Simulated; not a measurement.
Reactions of `CO[Si]Br`.

Gas-phase electronic energies from the program, PBE0-D4/def2-TZVP geometries. CCSD(T)/CBS adds triple-zeta CCSD(T) − MP2 to the extrapolated MP2 energy (def2 sets, frozen cores). This one scheme is used for every species. Functionals use def2-TZVPP. No spin–orbit coupling; open shells (•) take unrestricted orbitals. For Br, Ge outer-core shells are correlated without core-valence functions, which leaves a few kJ/mol of doubt a bond. Scalar relativity is left out up to krypton. One conformer a species, not always the lowest.

```
                                                 reaction  CCSD(T)/CBS(def2) (eV)
                    `CO[Si]Br` + CH₃OH → `CO[Si]OC` + HBr                    0.12
                     `CO[Si]Br` + NH₃ → `N[Si]Br` + CH₃OH                       ?
                         `CO[Si]Br` → `C[O]`• + `[Si]Br`•                    5.07
`CO[Si]Br` + `[Cl][Ge][Br]` → `CO[Si]Cl` + `[Br][Ge][Br]`                       ?
                     `CO[Si]Br` + H–F → `F[Si]Br` + CH₃OH                       ?
                               `CO[Si]Br` → `O=C[SiH2]Br`                    1.05
                      `CO[Si]Br` + HCl → `CO[Si]Cl` + HBr                    0.01
    `CO[Si]Br` + `CC[SiH2]F` → `CO[SiH]` + `CC[SiH](F)Br`                    0.54
                     `CO[Si]Br` + H₂O → `O[Si]Br` + CH₃OH                    0.11
                       `CO[Si]Br` + NH₃ → `CO[Si]N` + HBr                    0.43
```

(1) Fill in the missing values. (Estimate.)

Largest T1 diagnostic: 0.019, for `C[O]`•.

Results:

(1) Computed: `CO[Si]Br` + NH₃ → `N[Si]Br` + CH₃OH: +0.40 eV; `CO[Si]Br` + `[Cl][Ge][Br]` → `CO[Si]Cl` + `[Br][Ge][Br]`: -0.09 eV; `CO[Si]Br` + H–F → `F[Si]Br` + CH₃OH: -0.14 eV.

Wall times of runs on species here (2 to 11 atoms): PBE0-D4/def2-TZVPP single point (21 runs), 0.15 to 9.6 s each on 2 to 4 threads; PBE0-D4/def2-TZVP vibrational analysis (20 runs), 0.8 s to 2.8 min each on 2 to 4 threads, plus one NVIDIA H100 GPU for one of the runs. They ran on various AMD EPYC, Arm Neoverse and Intel Xeon processors (where recorded). Some hosts and some GPUs were shared, and the program was a development build.
